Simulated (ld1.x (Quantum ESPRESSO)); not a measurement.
# Cutoff test, Fr, TM

ld1.x (Quantum ESPRESSO) 7.5 input, shortened:

```
&input
   title='Fr', zed=87., rel=1, dft='PBE', iswitch=3,
   config='[Rn] 6d0 7s0 7p0'
 /
 &inputp
   pseudotype=2, tm=.true., lloc=-1, rcloc=3.75,
   nlcc=.true., new_core_ps=.true., rcore=1.40
 /
3
6S  1  0   2.00   0.00  1.60  1.60  0.0
6P  2  1   6.00   0.00  2.40  2.40  0.0
6D  3  2   0.00   0.00  3.82  3.82  0.0
 &test
   configts(1)='6s2 6p6 6d0 7s0 7p0'
 /
```

The pseudo-atom Hamiltonian at the reference potential is diagonalised in spherical Bessel functions j_l(qr) that vanish at 20 bohr, with q² up to the cutoff. All-electron valence levels (Ry): 6s -2.4798, 7s -0.4369, 6p -1.2799, 7p -0.2453, 6d -0.2986.

Q: How do the lowest levels (Ry) of each channel move with the cutoff, and are there ghosts?

A:

| cutoff (Ry) | s #1 | s #2 | s #3 | p #1 | p #2 | p #3 | d #1 | f #1 | f #2 | Σ f·Δε (mRy) |
| --- | --- | --- | --- | --- | --- | --- | --- | --- | --- | --- |
| 8 | -2.2497 | -0.3689 | -0.1184 | -1.2364 | -0.2307 | -0.0758 | -0.2987 | -0.0514 | 0.0432 | 721.3 |
| 15 | -2.4419 | -0.3742 | -0.1195 | -1.2770 | -0.2345 | -0.0772 | -0.2987 | -0.0515 | 0.0432 | 93.5 |
| 25 | -2.4538 | -0.3745 | -0.1195 | -1.2789 | -0.2346 | -0.0772 | -0.2987 | -0.0515 | 0.0432 | 58.3 |
| 45 | -2.4779 | -0.3752 | -0.1197 | -1.2799 | -0.2346 | -0.0772 | -0.2987 | -0.0515 | 0.0432 | 4.1 |
| 60 | -2.4788 | -0.3752 | -0.1197 | -1.2799 | -0.2347 | -0.0772 | -0.2987 | -0.0515 | 0.0432 | 2.1 |
| 90 | -2.4797 | -0.3753 | -0.1197 | -1.2799 | -0.2347 | -0.0772 | -0.2987 | -0.0515 | 0.0432 | 0.3 |
| 400 | -2.4798 | -0.3753 | -0.1197 | -1.2799 | -0.2347 | -0.0772 | -0.2987 | -0.0515 | 0.0432 | 0.0 |

Result: no extra level below or beside the all-electron valence levels (s, p, d, f tested); 10 mRy is reached at 40 Ry and 1 mRy at 70 Ry.

Its largest configuration-test error is -1317 meV.

Timing: the run behind this took 2.1 s on one thread (processor not recorded).
